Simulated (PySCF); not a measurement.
C₄H₄N, charge -1, singlet, geometry from GFN2-xTB (a state made from the parent by changing its charge). Base run: HF/6-31G, TDHF (PySCF).

Here is a job for PySCF.
```python
from pyscf import gto, scf, tdscf

mol = gto.Mole()
mol.atom = '''
    C     0.274514    1.101906    0.290026
    C     1.127797    0.097396   -0.129268
    N     0.473524   -1.054940   -0.381024
    C    -0.820774   -0.781397   -0.117780
    C    -1.004757    0.524963    0.297568
    H     0.538253    2.120371    0.556685
    H     2.204528    0.155130   -0.263194
    H    -1.578065   -1.550794   -0.240893
    H    -1.940071    1.002664    0.571296
'''
mol.basis = '6-31g'
mol.charge = -1
mol.spin = 0
mol.verbose = 4
mol.build()

mf = scf.RHF(mol)
mf.kernel()
td = mf.TDHF()
td.nstates = 5
td.kernel()
td.analyze()
```

The base run was repeated with changes; each row names its change, and settings that it needs were set with it.

```json
[
 {"change": "base", "first excitation (eV)": "7.52", "oscillator strength of the first": "0.022", "second (eV)": "7.63", "core-seconds (rough)": "4"},
 {"change": "functional = pbe0", "first excitation (eV)": "7.00", "oscillator strength of the first": "0.000", "second (eV)": "7.21", "core-seconds (rough)": "50"},
 {"change": "functional = wb97x", "first excitation (eV)": "7.36", "oscillator strength of the first": "0.021", "second (eV)": "7.40", "core-seconds (rough)": "100"},
 {"change": "functional = pbe", "first excitation (eV)": "6.40", "oscillator strength of the first": "0.000", "second (eV)": "6.74", "core-seconds (rough)": "20"},
 {"change": "states = triplets; response = Tamm-Dancoff", "first excitation (eV)": "5.15", "oscillator strength of the first": "-", "second (eV)": "5.39", "core-seconds (rough)": "3"},
 {"change": "basis = 6-31+G*", "first excitation (eV)": "4.05", "oscillator strength of the first": "0.000", "second (eV)": "4.20", "core-seconds (rough)": "40"},
 {"change": "nstates = 15", "first excitation (eV)": "7.52", "oscillator strength of the first": "0.022", "second (eV)": "7.63", "core-seconds (rough)": "5"},
 {"change": "response = Tamm-Dancoff", "first excitation (eV)": "7.77", "oscillator strength of the first": "0.024", "second (eV)": "7.87", "core-seconds (rough)": "2"},
 {"change": "functional = b3lyp", "first excitation (eV)": "6.69", "oscillator strength of the first": "0.000", "second (eV)": "7.08", "core-seconds (rough)": "50"},
 {"change": "functional = lc_wpbe", "first excitation (eV)": "7.41", "oscillator strength of the first": "0.020", "second (eV)": "7.48", "core-seconds (rough)": "100"},
 {"change": "guess vectors = 13 for 5 states", "first excitation (eV)": "7.52", "oscillator strength of the first": "0.022", "second (eV)": "7.63", "core-seconds (rough)": "5"}
]
```

An iterative solver can miss low states, so a row lists the states that it found.
